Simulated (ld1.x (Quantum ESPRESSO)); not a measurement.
**Pseudopotential generation for neodymium (Nd): RRKJ, PBE, scalar-relativistic.**

neodymium, norm-conserving RRKJ (Kleinman–Bylander form), made with ld1.x (Quantum ESPRESSO) 7.5 (PBE, scalar-relativistic). Core [Xe], reference 4f3 5d1 6s2 6p0. Waves: 6s (bound): rc 3.85 bohr; 5d (bound): rc 2.70 bohr; 4f (bound): rc 1.15 bohr; 6p (bound, empty): rc 4.20 bohr. Local part: the p channel. Core correction: none.

Task: Does the generator finish with these settings?

Result: No. ld1.x (Quantum ESPRESSO) 7.5 stopped with "compute_chi: n is too large": the Bessel-function wave could not be built (negative determinant in compute_phi), and the routine for χ then failed on it.

Timing: the run behind this lasted 0.19 s of wall time on one thread (processor not recorded).
